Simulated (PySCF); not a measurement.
Positional isomers: silole chloro. Isolated molecules, 0 K electronic values unless said otherwise. Strings in code marks are SMILES.

The dipole moment from two functionals at the same geometries (B3LYP-D3(BJ)/def2-TZVP), both in PySCF: PBE-D3(BJ)/def2-TZVP and B3LYP-D3(BJ)/def2-TZVP. B3LYP has the VWN-RPA correlation part, as in Gaussian. 

```csv
species,PBE-D3(BJ)/def2-TZVP (D),B3LYP-D3(BJ)/def2-TZVP (D)
`ClC1[SiH2]C=CC=1`,1.52,1.66
`ClC1=C[SiH2]C=C1`,1.13,1.22
`Cl[SiH]1C=CC=C1`,1.97,2.04
```

Over these rows, drawn at random from the members with no instability flagged (it was tested for open shells, ions and some series alone), PBE minus B3LYP-D3(BJ): mean -0.09 D, from -0.13 D to -0.06 D.
